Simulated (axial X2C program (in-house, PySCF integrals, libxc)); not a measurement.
A run on SrMt that gave no curve

A calculation with an in-house relativistic program for diatomic molecules was to scan the bond of SrMt, spin-free and two-component.

The run was started with this input:
```json
{"zs": [109, 38], "q": 0, "bas": ["dyall-v2z", "dyall-v2z"], "levels": ["PBE0", "HF", "B97-3", "TPSSh"], "cc": false, "r0": 3.14, "npts": 10, "nst": 2, "ntry": 6}
```
```bash
python so2c.py task.json out
```

Keys: zs atomic numbers; q charge; bas basis sets; levels methods; cc coupled cluster on or off; r0 starting distance in Å; npts points on the curve; nst determinants followed; ntry starts of the search. HF also brings MP2.

Outcome:

No determinant converged under both Hamiltonians within the starts and the time share of the PBE0 search, so no state could be followed. This does not show that the molecule is unbound.
